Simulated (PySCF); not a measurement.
Compound: C2H11B4N3.
Cartesian coordinates in Å at the PBE0-D3(BJ)/def2-SVP level; atoms count from 1:
```xyz
20
C2H11B4N3 angstrom
C     -2.2824   -1.0641   -0.4911
B     -1.3100    0.1705   -0.3383
C     -1.9383    1.6147   -0.4506
N      0.1182   -0.0155   -0.1006
B      0.7493   -1.2978   -0.3322
N      2.1458   -1.4462   -0.1000
B      2.9714   -0.3872    0.3771
N      2.3271    0.8619    0.6132
B      0.9401    1.0766    0.3773
H     -1.9784   -1.9694    0.0519
H     -3.3109   -0.7969   -0.2026
H     -2.3288   -1.3366   -1.5622
H     -2.8586    1.6054   -1.0547
H     -2.2427    1.9363    0.5633
H     -1.2606    2.3895   -0.8345
H      0.1228   -2.2437   -0.7421
H      2.5656   -2.3474   -0.2862
H      4.1546   -0.5398    0.5716
H      2.8770    1.6382    0.9568
H      0.4717    2.1648    0.6050
```

Computed, not measured: TDDFT B3LYP/def2-SVPD, vertical, gas phase, core orbitals frozen in the response (PySCF).

Frontier orbitals with the atoms that hold most of them (Löwdin shares over 4%, at most four atoms; ? is withheld):

| orbital | ε (eV) | atoms |
| --- | --- | --- |
| HOMO-3 | -8.97 | B7 19%, H18 17%, B9 9%, N8 9% |
| HOMO-2 | -8.41 | N4 25%, B2 9%, C3 8%, C1 8% |
| HOMO-1 | -8.08 | ? |
| HOMO | -7.93 | ? |
| LUMO | ? | B2 20%, B7 18%, B9 9%, B5 9% |
| LUMO+1 | -0.05 | B5 24%, B9 24%, N4 12%, N6 10% |
| LUMO+2 | 0.08 | B7 24%, B9 16%, B5 16%, B2 10% |

Which atoms hold the HOMO-1, and with what shares?

N6 (bonded to 2 B and H) 35%; N8 (bonded to 2 B and H) 34%; B9 (bonded to 2 N and H) 8%; B5 (bonded to 2 N and H) 8%. By element: nitrogen 69% or more, boron 16% or more.

Give the leading atoms of the HOMO.

N4 (bonded to 3 B) 24%; B2 (bonded to 2 C and N) 16%; C3 (bonded to B and 3 H) 14%; C1 (bonded to B and 3 H) 14%. By element: carbon 27%, nitrogen 24% or more, boron 16% or more.

What is the LUMO energy, and the HOMO–LUMO gap?

ε(LUMO) = -0.73 eV; the gap is 7.20 eV (0.2645 hartree).

The HOMO–LUMO gap is 7.20 eV. Where does the response calculation put the lowest singlet, and from which orbitals?

S1 is at 6.13 eV (f = 0.063), 1.07 eV below the gap, made of HOMO→LUMO (86%), HOMO-2→LUMO (8%). Without the coupling terms of the response equations the lowest excitation would equal the gap.

One configuration dominates each of S1, S2, S3 and S4. Which, and how do the shares of the two leading atoms of either orbital change from the occupied to the empty one?

- S1 (6.13 eV, f 0.063), HOMO→LUMO (86%): N4 24% → at most 9%, B2 16% → 20%, B7 at most 14% → 18%
- S2 (6.37 eV, f 0.014), HOMO-1→LUMO (85%): N6 35% → at most 9%, N8 34% → at most 9%, B2 at most 8% → 20%, B7 at most 8% → 18%
- S3 (6.77 eV, f 0.209), HOMO-2→LUMO (86%): N4 25% → at most 9%, B2 9% → 20%, B7 at most 9% → 18%
- S4 (6.97 eV, f 0.034), HOMO→LUMO+1 (80%): N4 24% → 12%, B2 16% → at most 10%, B5 at most 14% → 24%, B9 at most 14% → 24%

Run time: the TDDFT B3LYP/def2-SVPD run behind this (20 atoms in its input) took 18 min of wall time on one thread of Intel Xeon at 2.5 GHz, with a peak memory of 1.1 GiB. The host was shared with other jobs.
